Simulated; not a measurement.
Hs+, 107 electrons, occupied as [Rn] 5f14 6d6 7s1 (not the ground configuration). Method: scalar-relativistic Kohn-Sham, PBEsol, spin-polarised, spherical densities, finite nucleus; open shells are filled with parallel spins first (spin-orbit coupling, left out, can overturn this in heavy ions); Fermi nuclear charge, rms radius 5.97 fm (estimated from 0.836 A^(1/3) + 0.57 fm); computed with a radial shooting solver on a logarithmic mesh with Libxc functionals.

Local quantities along the radius. ELF = 1/(1 + alpha^2) is the electron localisation function; alpha = (tau - tau_W)/tau_unif compares the Pauli kinetic energy density with that of the uniform gas (summed over spins). tau is taken from the large components.

r (bohr)     ELF    alpha
0.0007584  1.000  0.01514
0.001044   1.000  0.01909
0.001438   0.999  0.02520
0.001997   0.999  0.03565
0.00275    0.997  0.05413
0.003787   0.992  0.09088
0.005257   0.970   0.1757
0.007239   0.874   0.3789
0.009969   0.584   0.8433
0.01384    0.341    1.390
0.01906    0.445    1.116
0.02625    0.702   0.6515
0.03643    0.723   0.6194
0.05017    0.432    1.147
0.0691     0.420    1.175
0.09592    0.692   0.6666
0.1321     0.475    1.051
0.1819     0.425    1.164
0.2525     0.707   0.6445
0.3477     0.370    1.304
0.4827     0.516   0.9679
0.6648     0.607   0.8044
0.9155     0.453    1.099
1.271      0.522   0.9562
1.75       0.487    1.027
2.41       0.430    1.150
3.346      0.282    1.597
4.608      0.052    4.249
6.345      0.001    25.90

On this mesh the ELF has minima near r = 0.014, 0.059, 0.16, 0.41, 0.92 bohr, which separate the shells, and maxima near 0.031 (0.75), 0.096 (0.69), 0.25 (0.71), 0.57 (0.65), 1.3 (0.52).

Timing: the run behind this needed 0.53 s of wall time on one thread of Arm Neoverse N1. The host was shared with other jobs.
